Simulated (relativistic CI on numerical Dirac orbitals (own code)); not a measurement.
# Level scheme of Md II

Method of calculation: Dirac-Coulomb-Breit CI, orbitals from a KLI potential per configuration, model QED (radiative potential, 1s self-energy scaled to tabulated hydrogen-like ionisation energies), valence Slater integrals scaled by 0.85, P86 correlation energy added to each configuration (own radial code, finite nucleus).

Configurations in the expansion (outside the closed core [Rn]): 5f13.7s, 5f14, 5f13.7p, 5f13.6d, 5f12.7s2, 5f13.7d, 5f12.7s.6d, 5f12.6d2, 5f13.8s, 5f12.7s.7p, 5f13.8p, 5f13.9s, 5f13.6f, 5f13.8d, 5f13.9p. Double excitations out of closed p, d and f shells are left out; levels of such configurations are missing from the list, as are those of other unlisted configurations, and high levels can miss mixing partners.

```csv
No.,Configuration,Term,J,E (cm⁻¹),%,Next component (%),Landé g
1,5f13.7s,3F°,4,0.0,99,,1.250
2,5f13.7s,1F°,3,529.0,54,45 3F°,1.037
3,5f12.7s2,3H,6,12087.7,93,3 5f12.6d2 3H,1.161
4,5f14,1S,0,12243.2,91,9 5f12.6d2 1S,
5,5f12.7s2,3F,4,15679.4,58,33 1G,1.142
6,5f13.7s,3F°,2,15980.5,99,1 5f13.6d 3F°,0.665
7,5f13.7s,3F°,3,16356.1,54,45 1F°,1.045
8,5f13.6d,3P°,2,20839.2,90,8 3D°,1.465
9,5f12(3H).7s<4H>.6d,5F,5,21597.8,81,12 5G,1.369
10,5f12(3H).7s<4H>.6d,5F,4,24053.9,32,32 3F,1.227
11,5f13.6d,3H°,5,24273.5,52,47 1H°,1.019
12,5f13.6d,3H°,6,24518.1,100,,1.166
13,5f13.7p,3D,3,24613.1,53,22 3F,1.213
14,5f13.7p,3G,4,24844.1,30,24 1G,1.088
15,5f12(3H).7s<4H>.6d,5G,6,25251.1,79,14 5H,1.304
16,5f12(3H).7s<4H>.6d,5K,8,25513.6,50,40 3K,1.143
17,5f12(3H).7s<2H>.6d,3K,7,25589.2,46,27 1K,1.021
18,5f12.7s2,1D,2,25826.0,44,34 3F,0.961
19,5f13.6d,3D°,3,26037.7,77,21 3F°,1.273
20,5f12(3H).7s<4H>.6d,5K,9,26296.3,96,3 3L,1.218
21,5f13.6d,1D°,2,26320.4,54,31 3D°,1.014
22,5f13.6d,3F°,4,27167.3,80,18 3G°,1.209
23,5f12.7s2,3H,5,27188.8,66,10 5f12.7s.6d 3G,1.065
24,5f12(1G).7s<2G>.6d,3F,3,27558.1,39,19 5F,1.152
25,5f12.7s2,3H,5,27563.7,28,21 5f12.7s.6d 3G,1.124
26,5f13.6d,3P°,1,27917.7,68,16 3D°,1.259
27,5f12(3H).7s<4H>.6d,5H,7,28031.2,60,23 5I,1.231
28,5f13.6d,1G°,4,28205.6,53,27 3G°,1.019
29,5f12(1G).7s<2G>.6d,3F,4,28488.6,36,25 5D,1.288
30,5f13.6d,1F°,3,28536.7,50,29 3F°,1.036
```

Energies count from the lowest computed level; ° marks odd parity. Percentages are summed over parent terms; the parents shown are those of the largest component, closed shells are left out there, and <> holds an intermediate term.

The mean weight of the leading LS term, summed over parents, in these 30 levels is 64 %, and that of the leading jj configuration (from the same eigenvectors) 80 %, so jj coupling describes them better and the LS labels are nominal.

Correlation outside the listed configurations is missing or only estimated: errors of thousands of cm⁻¹ between configurations and terms are usual at this charge. Rates and lifetimes follow the computed energies and can be off by large factors. The fine structure of a lone outer electron comes out too small, for d and f at times inverted, and misplaced configurations move strength between like terms.

LS names give the leading component of a level, which can be under half, so a name can repeat, a term be missing and a line seem to break the LS rules.

Cost: the run behind this took 3.7 s (wall time) on one thread of Intel Xeon Platinum 8375C (Ice Lake). The host was shared with other jobs, which can slow a run.
